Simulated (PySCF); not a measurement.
C₂H₇FOSi₂.
SMILES with atom numbers: `[F:1]/[CH:2]=[CH:3]\[SiH2:4][O:5][SiH3:6]` (hydrogens: H7 on C2; H8 on C3; H9, H10 on Si4; H11, H12, H13 on Si6)

Method: PySCF 2.14.0, PBE0-D3(BJ)/def2-SVP geometry optimisation, gas phase; density fitting, grid level 1; the optimiser is geomeTRIC in internal coordinates, started from a GFN2-xTB structure with every atom displaced at random (about 0.01 Å).

Step 1: E = -22684.2486 eV
```
atom  x, y, z in Å  |  force x, y, z in eV/Å
F1      3.2207   -0.1744    0.8349    0.209   0.004  -0.006
C2      2.8053   -0.0732   -0.4316   -0.160   0.003   0.178
C3      1.5027   -0.0747   -0.6962    0.078   0.055  -0.216
Si4     0.2504   -0.2135    0.6807   -0.272  -0.026  -0.152
O5     -1.2702   -0.1751    0.0350    0.016   0.011  -0.052
Si6    -2.7063    0.2294   -0.6624    0.160  -0.071   0.076
H7      3.6423    0.0072   -1.1330   -0.023  -0.009  -0.016
H8      1.2082    0.0176   -1.7475   -0.017  -0.025   0.056
H9      0.3980   -1.5148    1.3841    0.073  -0.023   0.106
H10     0.3891    0.9227    1.6308    0.076   0.028   0.100
H11    -2.9398   -0.6580   -1.8348   -0.045  -0.016  -0.083
H12    -3.8060    0.0401    0.3220   -0.083   0.009   0.036
H13    -2.6887    1.6500   -1.1149   -0.012   0.061  -0.027
```

Step 2: E = -22684.2201 eV
```
atom  x, y, z in Å  |  force x, y, z in eV/Å
F1      3.4297   -0.1509    0.7581   -0.734  -0.023   0.003
C2      2.8061   -0.0664   -0.4226    0.698   0.050  -0.445
C3      1.4934   -0.0809   -0.6372    0.045  -0.030   0.592
Si4     0.2182   -0.2267    0.7217   -0.070   0.016  -0.072
O5     -1.2878   -0.1859    0.0435    0.050  -0.036  -0.002
Si6    -2.7038    0.2300   -0.6864   -0.001   0.005   0.008
H7      3.5627    0.0168   -1.2096   -0.045   0.019  -0.157
H8      1.1828    0.0031   -1.6830    0.034  -0.013   0.003
H9      0.3757   -1.5239    1.4396    0.000   0.022   0.041
H10     0.3574    0.9058    1.6840    0.012  -0.020   0.036
H11    -2.9263   -0.6438   -1.8766    0.005   0.010  -0.002
H12    -3.8373    0.0497    0.2678    0.003   0.004  -0.003
H13    -2.6650    1.6563   -1.1321    0.002  -0.002  -0.001
```

Step 3: E = -22684.2518 eV
```
atom  x, y, z in Å  |  force x, y, z in eV/Å
F1      3.3342   -0.1657    0.7965   -0.338  -0.001  -0.070
C2      2.8054   -0.0709   -0.4286    0.295   0.033  -0.103
C3      1.4966   -0.0777   -0.6651    0.095   0.010   0.253
Si4     0.2338   -0.2195    0.7043   -0.174  -0.013  -0.125
O5     -1.2786   -0.1805    0.0403    0.028  -0.009  -0.027
Si6    -2.7036    0.2298   -0.6754    0.070  -0.040   0.040
H7      3.6000    0.0138   -1.1770   -0.028   0.000  -0.091
H8      1.1922    0.0131   -1.7126    0.008  -0.020   0.020
H9      0.3838   -1.5202    1.4135    0.045   0.009   0.077
H10     0.3700    0.9158    1.6602    0.052  -0.005   0.066
H11    -2.9310   -0.6523   -1.8561   -0.016   0.002  -0.041
H12    -3.8219    0.0445    0.2927   -0.035   0.010   0.013
H13    -2.6751    1.6532   -1.1256   -0.002   0.024  -0.012
```

Question: Estimate the geometry and energy of step 4. (The exact step hangs on the optimiser's Hessian estimate; all steps are aligned on step 3, rigid shifts and turns removed.)

Answer: E = -22684.2598 eV, largest force 0.175 eV/Å
```
atom  x, y, z in Å  |  force x, y, z in eV/Å
F1      3.3284   -0.1549    0.7810   -0.017   0.008  -0.053
C2      2.8094   -0.0645   -0.4465    0.011  -0.008   0.174
C3      1.4955   -0.0807   -0.6468    0.003   0.027  -0.075
Si4     0.2279   -0.2264    0.7197    0.019   0.012  -0.042
O5     -1.2792   -0.1883    0.0450    0.040  -0.038  -0.003
Si6    -2.6960    0.2290   -0.6820   -0.016   0.006  -0.001
H7      3.5915    0.0203   -1.2089   -0.021   0.000  -0.011
H8      1.1769    0.0042   -1.6897   -0.050  -0.015  -0.031
H9      0.3902   -1.5226    1.4395   -0.004   0.029   0.027
H10     0.3699    0.9071    1.6815    0.006  -0.028   0.017
H11    -2.9240   -0.6456   -1.8712    0.011   0.014   0.004
H12    -3.8285    0.0506    0.2747    0.013   0.005  -0.008
H13    -2.6562    1.6552   -1.1292    0.003  -0.011   0.002
```

The energy changes by -0.0080 eV. The first-order estimate −F·Δx gives -0.0181 eV and the mean of the old and new forces, exact on a quadratic surface, -0.0080 eV. The step makes an angle of 67° with the force vector and moves no atom by more than 0.034 Å.

The cost below is that of the whole optimisation. Hardware: one thread of an Arm Neoverse N1, no GPU (shared host). Cost: 2.5 min of wall time, 0.53 GiB resident at most.
